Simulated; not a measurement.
Program: an electronic-structure code.

Input file:

```yaml
crystal:
  periodic: [false, false, false]
  atoms:
    - { symbol: Al, position_ang: [-0.2574, -0.559, 0.7948] }
    - { symbol: Cl, position_ang: [2.07, 0.5989, 0.9303] }
    - { symbol: C, position_ang: [-0.1158, -2.043, -0.4941] }
    - { symbol: F, position_ang: [-0.8632, -0.4414, 2.3243] }
    - { symbol: H, position_ang: [-0.1929, 1.9942, -0.5668] }
    - { symbol: O, position_ang: [-1.1031, 1.2049, -0.1652] }
    - { symbol: H, position_ang: [1.5714, 1.906, -0.1193] }
    - { symbol: F, position_ang: [0.8306, 2.5999, -0.7543] }
    - { symbol: H, position_ang: [-0.585, -1.7504, -1.4334] }
    - { symbol: H, position_ang: [-0.5796, -2.9738, -0.1677] }
    - { symbol: H, position_ang: [0.9303, -2.2568, -0.7167] }
    - { symbol: H, position_ang: [-0.1074, -0.459, 0.7948] }
magnetization:
  spin_polarized: true
basis:
  gaussian: { orbitals: STO-3G }
hamiltonian:
  xc: b3lyp
  dispersion: d4
md:
  timestep: 0.5
  n_steps: 25
  ensemble: nve
  temperature: 1000.0
  initial_velocities: maxwell_boltzmann
  seed: 291655
```

Launched with:

```bash
$ dft run input.yaml --threads 1 --pin off --max-ram 2048MiB --backend cpu --events-out ev --progress --plain --runs-dir out
```

Task: Is this a sound run?

Result: The last atom was typed 0.18 Å from the first. The program accepted the input, but its numbers aren't properties of this system. The calculation hadn't finished when its time ran out.

```
md step     0: t =     0.00 fs  T =  1000.0 K  F+E_penalty+E_count = -26971.83203645 eV  E_kin = 1.292600 eV  conserved = -26970.53943646 eV  (174 SCF iters)
[... lines left out ...]
Error: SIGTERM received: run cancelled behind 253 evaluations of the mean field
```

Cost: the B3LYP-D4/STO-3G dynamics run behind this (12 atoms in its input) was stopped at its time limit after 90 s of wall time on one thread of AMD EPYC 7B13 (Zen 3), with a peak memory of 0.2 GiB. The host was shared, so the time is rough. The program was a development build.
